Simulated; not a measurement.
Program: an electronic-structure code. Geometries: PBE0-D4/def2-TZVP. ΔE: electronic, gas phase. CCSD(T)/CBS is the MP2 limit (def2-TZVPP, def2-QZVPP) plus CCSD(T) − MP2 in def2-TZVPP, frozen cores. This one scheme is used for every species. For Br outer-core shells are correlated without core-valence functions, which leaves a few kJ/mol of doubt a bond. Scalar relativity is left out up to krypton. One conformer a species, not always the lowest.

Reaction (ligand exchange at the Si–Br bond): `O[SiH](S)Br` + CH₃OH → `CO[SiH](O)S` + HBr

```csv
species,HF/def2-QZVPP energy (Eh)
`O[SiH](S)Br`,-3335.76156
CH₃OH,-115.10098
`CO[SiH](O)S`,-877.81864
HBr,-2573.05135
```

(1) Work out ΔE.

Largest T1 diagnostic among the species: 0.011.

Answers

(1) ΔE = (-877.81864) + (-2573.05135) − (-3335.76156) − (-115.10098) = -0.00745 Eh = -4.7 kcal/mol. CCSD(T)/CBS gives -2.4 kcal/mol.

Wall-clock times of runs on species here: CCSD(T)/def2-QZVPP single point (2 runs), 6.5 to 87 s each. They ran on 2 threads of AMD EPYC 7R13 (where recorded). Some shared hosts; development build.
